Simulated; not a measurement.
Consider the formal exchange of groups at a B–Al bond: `CC[BH][AlH][CH3]` + CH₃NH₂ → `CCBCN` + `[CH3][AlH2]`.

Gas-phase electronic energies from the program, PBE0-D4/def2-TZVP geometries. CBS: MP2 limit from def2 TZ/QZ plus the TZ coupled-cluster correction, frozen cores. This one scheme is used for every species. DFT in def2-TZVPP. Each species was taken in one conformer, which may not be the lowest.

```tsv
species	B2PLYP energy (Eh)
`CC[BH][AlH][CH3]`	-387.36872
CH₃NH₂	-95.81051
`CCBCN`	-199.80906
`[CH3][AlH2]`	-283.38668
```

(1) Work out ΔE.

Largest T1 diagnostic among the species: 0.010.

Results:

(1) ΔE = (-199.80906) + (-283.38668) − (-387.36872) − (-95.81051) = -0.01651 Eh = -43.3 kJ/mol. CCSD(T)/CBS gives -40.9 kJ/mol.

Wall times of runs on species here: CCSD(T)/def2-TZVPP single point (4 runs), 6 s to 19 min each. They ran on 2 to 4 threads of Arm Neoverse V1 (where recorded). Some shared hosts; development build.
